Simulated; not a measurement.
# Reading a saddle point

A first-order saddle point of Si2H5ClO, singlet, PBE0-D4/def2-TZVP, with one imaginary mode of 271i cm⁻¹:

```
9
angstrom
Si -0.8577 -0.8086 -0.4907
Cl 0.6025 2.0007 -1.2721
O -1.1352 -0.0455 -1.8127
H -0.3903 0.9655 -1.7333
H -1.6215 -2.0735 -0.3217
Si 0.6539 -0.0642 1.1481
H 0.1765 1.2154 1.7091
H 2.0182 -0.0607 0.5830
H 0.5536 -1.1292 2.1902
```

Basis: def2-TZVPP and def2-QZVPP; cores frozen in the correlated methods. Extrapolation: Hartree–Fock as exp(−7.88 √X), correlation as X^−2.97.

Question: Which contacts change along the imaginary mode, and what lies on either side? (Judge from chemistry; the calculation decides.)

Answer: Computed: The step is Si₂H₅ClO ([OH][SiH]([SiH3])[Cl]) → Si₂H₄O ([O][SiH][SiH3]) + HCl, with the molecules in contact on both sides. Shortening one way: Cl2–H4; lengthening the same way: Si1–Cl2, O3–H4.
```csv
pair,one side (Å),saddle (Å),other side (Å)
Cl2–H4,3.30,1.51,1.36
Si1–Cl2,2.07,3.26,3.52
O3–H4,0.96,1.26,1.53
```

Question: Which side is lower, and how far does the saddle lie above each? (An estimate is asked for; the value comes from the calculation.)

Answer: Computed: The side with Si1–Cl2, O3–H4 short is lower by 249.6 kJ/mol; the saddle lies 257.5 kJ/mol above it and 7.9 kJ/mol above the other (CCSD(T) at an estimated basis limit (MP2 extrapolated from triple and quadruple zeta, plus CCSD(T) − MP2 in triple zeta); electronic energies).

T1 diagnostic: at most 0.020.

Labels in which every atom is bracketed show which atoms are joined, not bond orders.

For scale, one of the runs: CCSD(T)/def2-TZVPP, 227 basis functions, launched by `dft run in.yaml --threads 4 --pin off --events-out ev --progress --plain --max-ram 9574MiB`. Time: 96 s of wall clock on 4 CPU threads of an Intel Xeon; the host was shared. Peak host memory: 3.4 GiB.
